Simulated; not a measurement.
Computed with an electronic-structure code on PBE0-D4/def2-TZVP structures; ΔE is electronic, products minus reactants. CCSD(T)/CBS adds triple-zeta CCSD(T) − MP2 to the extrapolated MP2 energy (def2 sets, frozen cores). This one scheme is used for every species, atoms too. For atomizations the MP2-based limit and the directly extrapolated one differ by several kJ/mol either way, and by 10 to 25 for some Ge, Se and Sn compounds, so smaller differences from it don't rank the levels. Functionals use def2-TZVPP. Open shells (•) are unrestricted, without spin–orbit coupling. Spin–orbit coupling would lower the free atoms: a little for C. Scalar relativity is left out up to krypton. Each species was taken in one conformer, which may not be the lowest.

Reaction (atomization): `C=[CH][Zn][CH]=C` → 4 C• + 6 H• + Zn (atom)

```tsv
level	ΔE (kJ/mol)	difference from CCSD(T)/CBS
BLYP-D4	4162.9	-6.1
PBE0-D4	4213.4	44.4
r2SCAN0-D4	4143.2	-25.8
BHLYP-D4	4054.5	-114.5
CAM-B3LYP	4173.9	4.9
CCSD(T)/def2-TZVPP	4080.2	-88.8
HF/def2-QZVPP	3093.0	-1076.0
HF/CBS(def2)	3094.0	-1075.0
MP2/CBS(def2)	4246.7	77.7
CCSD/CBS(def2)	4100.0	-69.0
CCSD(T)/CBS	4169.0	0
```

Largest T1 diagnostic among the species: 0.017.

In def2-TZVPP, CCSD(T) changes the Hartree–Fock value by +993.2 kJ/mol (the triples alone add +69.0 kJ/mol) and MP2 by +1070.8 kJ/mol; breaking electron pairs costs correlation energy, which Hartree–Fock lacks. At CCSD(T), def2-SVP lies −162.6 kJ/mol from the extrapolated value and def2-TZVPP −88.8 kJ/mol: correlation converges slowly with the basis, and small sets miss more of it in the bonded molecule than in its fragments.

Wall times of runs on species here (11 atoms): BLYP-D4/def2-TZVPP single point, 2.8 s; PBE0-D4/def2-TZVPP single point, 3.8 s; BHLYP-D4/def2-TZVPP single point, 4.2 s; r2SCAN0-D4/def2-TZVPP single point, 6.5 s; PBE0-D4/def2-TZVP relaxation, 97 s; PBE0-D4/def2-TZVP vibrational analysis, 3.4 min. They ran on 4 threads of Arm Neoverse V1. The hosts were shared, and the program was a development build.
